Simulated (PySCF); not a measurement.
C₅H₆NO₂ (doublet state).
Cartesian coordinates in Å at the GFN2-xTB level; atoms count from 1:
```xyz
14
C5H6NO2 angstrom
O      3.115   -1.999    1.102
C      2.070   -1.813    0.538
N      1.602   -0.763   -0.098
C      0.534   -0.041   -0.136
C      0.038    0.857   -1.065
C     -1.104    1.272   -0.176
O     -2.406    1.117   -0.652
C     -0.572    0.243    0.868
H      1.379   -2.690    0.362
H      0.373    1.197   -2.026
H     -1.046    2.310    0.167
H     -2.496    0.246   -1.058
H     -0.248    0.660    1.818
H     -1.239   -0.598    1.051
```

The hyperfine couplings belong to this conformer and change with its torsions.

As a line formula: `O=C[N]C1=C[C@@H](O)C1` [radical].

Level of theory: UKS B3LYP, pcH-1 on C H N O, non-relativistic, mean-field spin-orbit, GIAO (PySCF 2.14.0). Isolated species at its GFN2-xTB geometry (one conformer only). Couplings are sensitive to structure, and on GFN2-xTB geometries they can be far from those on DFT ones. The frame is twisted about the C2–N3 bond at this geometry (dihedral H9–C2–N3–C4 = 58°); couplings at other torsion angles weren't computed. No stability test was run, so a lower SCF solution isn't excluded. ⟨S²⟩ is 0.773 where a pure state has 0.75.

(1) The isotropic 17O couplings are -11.8, -3.1 MHz. Assign them to O1; O7.

(2) Match the computed a_iso(13C) values +59.6, -44.6, -26.5, -22.6, +4.2 MHz with the sites C2; C4; C5; C6; C8.

Answers

(1) 
```
site  a_iso (MHz)  ρ(0) (bohr⁻³)         position  distance from C5 (Å)  spin population  largest |T| (MHz)
  O1         -3.1        +0.0051  2 bonds from N3                  4.72            +0.01                9.4
  O7        -11.8        +0.0194  2 bonds from C5                  2.49            +0.03               11.9
```

(2) 
```
site  a_iso (MHz)  ρ(0) (bohr⁻³)                 position  distance from C5 (Å)  spin population  largest |T| (MHz)
  C2        -26.5        -0.0235           1 bond from N3                  3.72            -0.03                5.7
  C4        -44.6        -0.0397           1 bond from N3                  1.38            -0.19               24.4
  C5        +59.6        +0.0530  largest spin population                  0.00            +0.69              106.8
  C6        -22.6        -0.0201           1 bond from C5                  1.51            -0.04                2.6
  C8         +4.2        +0.0037          2 bonds from C5                  2.12            +0.01                1.9
```

ρ(0) is the spin density at the nucleus and T the dipolar tensor. The Mulliken spin populations are largest on C5 (+0.69), N3 (+0.45) and C4 (-0.19). The angles at C5 add up to 359.8°, so it is planar; its axial dipolar tensor and the negative coupling of its proton fit spin in a p orbital normal to that plane. Main spin sites, with 60 % or more of the largest population: N3, C5; positions count bonds from the nearest.

Examples of negative spin density at the nucleus (bohr⁻³): C4 (-0.0397), C2 (-0.0235) and C6 (-0.0201).

N3, the radical centre as drawn in `O=C[N]C1=C[C@@H](O)C1`, holds a spin population of +0.45 out of 1.

The PySCF run behind this (14 atoms in its input) took 51 s of wall time on one thread of Arm Neoverse V2, with a peak memory of 0.97 GiB. The host was shared with other jobs.
